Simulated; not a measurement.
The numbers below are computed, except where a source is named.
All-electron atom: Fm LXIII in [Kr] 4d2. Code: a radial shooting solver on a logarithmic mesh with Libxc functionals. Model: non-relativistic Kohn-Sham, TPSS, spin-polarised, spherical densities, point nucleus; open shells are filled with parallel spins first (spin-orbit coupling, left out, can overturn this in heavy ions); meta-GGA in the generalised Kohn-Sham scheme; relativity is left out, which matters for an element this heavy.

Radial electron density D(r) = 4 pi r^2 rho(r):

r (bohr),D(r) (e/bohr),spin D(r)
0.0007179,4.067,-0.0000244
0.0008095,5.076,-0.0000304
0.0009127,6.321,-0.0000378
0.001021,7.739,-0.0000463
0.001151,9.586,-0.0000573
0.001298,11.83,-0.0000707
0.001463,14.55,-0.0000869
0.00165,17.82,-0.000106
0.00186,21.73,-0.000129
0.002097,26.34,-0.000157
0.002365,31.75,-0.000188
0.002666,38.01,-0.000224
0.003006,45.15,-0.000265
0.003362,52.62,-0.000306
0.003791,61.43,-0.000352
0.004274,70.96,-0.000398
0.004819,80.99,-0.000437
0.005434,91.22,-0.000461
0.006127,101.2,-0.000452
0.006908,110.6,-0.000380
0.007788,118.6,-0.000191
0.008781,124.9,0.000215
0.009901,129.0,0.00102
0.01116,130.6,0.00255
0.01249,130.0,0.00513
0.01408,127.7,0.0101
0.01587,124.7,0.0190
0.0179,122.4,0.0348
0.02018,122.4,0.0622
0.02275,126.1,0.109
0.02565,134.3,0.185
0.02892,146.5,0.308
0.03261,160.9,0.497
0.03677,174.3,0.777
0.04113,182.9,1.14
0.04637,185.2,1.65
0.05228,179.8,2.28
0.05895,169.0,2.96
0.06646,157.6,3.60
0.07494,151.2,4.03
0.08449,153.2,4.04
0.09526,161.7,3.51
0.1074,170.0,2.44
0.1211,168.8,1.14
0.1365,152.5,0.145
0.1527,125.7,0.0824
0.1722,93.63,1.36
0.1942,69.21,3.91
0.2189,58.13,6.94
0.2468,56.75,9.21
0.2783,55.84,9.72
0.3138,48.45,8.33
0.3538,34.84,5.83
0.3989,20.12,3.31
0.4497,9.146,1.50
0.503,3.478,0.574
0.5672,0.9422,0.160
0.6395,0.1874,0.0331
0.721,0.02649,0.00494
0.8129,0.002561,0.000511
0.9166,0.0001623,0.0000352

D(r) has 4 maxima, at r = 0.0114, 0.0453, 0.113, 0.257 bohr, and minima at 0.0191, 0.0774, 0.239 bohr, inside which lie 1.90, 11.34, 29.81 electrons.

Cost: the run behind this took 0.14 s of wall time on one thread (processor not recorded).
